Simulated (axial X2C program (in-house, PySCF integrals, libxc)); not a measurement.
# Spin–orbit effects down a group: molecules with H (ions), PBE0

All values come from calculations with an in-house relativistic program for diatomic molecules, spin-free (one-electron X2C) or two-component (2c: spin–orbit coupling with atomic mean-field Coulomb and Gaunt terms, which also bring small scalar terms), in Dyall basis sets with cores contracted in-house; open shells are unrestricted.

Basis sets: Cs dyall-acv3z, Fr dyall-acv3z, H dyall-av3z, K dyall-acv3z, Li dyall-av3z, Na dyall-av3z.

| molecule | spin-free state | Re (Å) | ωe (cm⁻¹) | De (eV) | 2c state | Re 2c (Å) | ωe 2c (cm⁻¹) | De 2c (eV) |
| --- | --- | --- | --- | --- | --- | --- | --- | --- |
| LiH⁻ | M_S = 1/2, Λ = 0 | 1.670 | 1191.1 | 2.10 | Ω = 1/2 | 1.671 | 1191.0 | 2.10 |
| NaH⁻ | M_S = 1/2, Λ = 0 | 1.995 | 948.6 | 1.61 | Ω = 1/2 | 1.995 | 948.5 | 1.61 |
| KH⁻ | M_S = 1/2, Λ = 0 | 2.366 | 797.2 | 1.52 | Ω = 1/2 | 2.366 | 797.1 | 1.52 |
| CsH⁻ | M_S = 1/2, Λ = 0 | 2.619 | 725.3 | 1.48 | Ω = 1/2 | 2.617 | 726.1 | 1.48 |
| FrH⁻ | M_S = 1/2, Λ = 0 | 2.679 | 708.4 | 1.34 | Ω = 1/2 | 2.665 | 715.3 | 1.36 |

Fragments in 2c: Li + H-, Na + H-, K + H-, Cs + H-, Fr + H-. Each entry is the lowest single determinant of a limited PBE0 search at one distance. De goes to single-determinant-based atoms at the same level (for ions the charge split of lowest energy) and is withheld (n/a) where an atom does not fit its ground term or J level. Main or longest-lived isotopes. One determinant is a doubtful description, or other states lie close, for LiH⁻, KH⁻, CsH⁻, FrH⁻; these need not be ground states, and all values refer to the states named.

Cost: 10 timed runs behind this (inputs of 2 atoms) took 1.5 to 12 s of wall time each (median 2.6 s), on one thread of Arm Neoverse V1 or Arm Neoverse V2. The hosts were shared, so the times are rough.
